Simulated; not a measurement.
Species: the zirconium ion Zr3+. Configuration: [Kr] 4d1 (the NIST ground configuration). All-electron calculation, Dirac Kohn-Sham, PBEsol, spin-unpolarised, spherical densities, point nucleus; open shells fill j = l - 1/2 first. Program: a radial shooting solver on a logarithmic mesh with Libxc functionals.

Normalised radial functions P(r) = r R(r) (large component), r in bohr:

r	4p3/2
0.00292	0.0023
0.003864	0.0040
0.005153	0.0068
0.006818	0.0115
0.009021	0.0191
0.01203	0.0318
0.01592	0.0512
0.02106	0.0803
0.0281	0.1231
0.03717	0.1778
0.04919	0.2407
0.0656	0.2985
0.0868	0.3186
0.1148	0.2635
0.1532	0.0956
0.2027	-0.1604
0.2682	-0.4118
0.3577	-0.4980
0.4732	-0.2870
0.6262	0.1802
0.8351	0.6985
1.105	0.9659
1.462	0.8780
1.95	0.5487
2.58	0.2362
3.414	0.0650
4.553	0.0095
6.025	0.0007
7.971	0.0000

4p3/2: eigenvalue -58.506 eV, 2 radial nodes at r = 0.171, 0.568 bohr, <r> = 1.35 bohr, 90 % of the charge inside 1.99 bohr.

Run time: the calculation behind this took 0.17 s on one thread of Arm Neoverse N1. The host was shared with other jobs, which can slow a run.
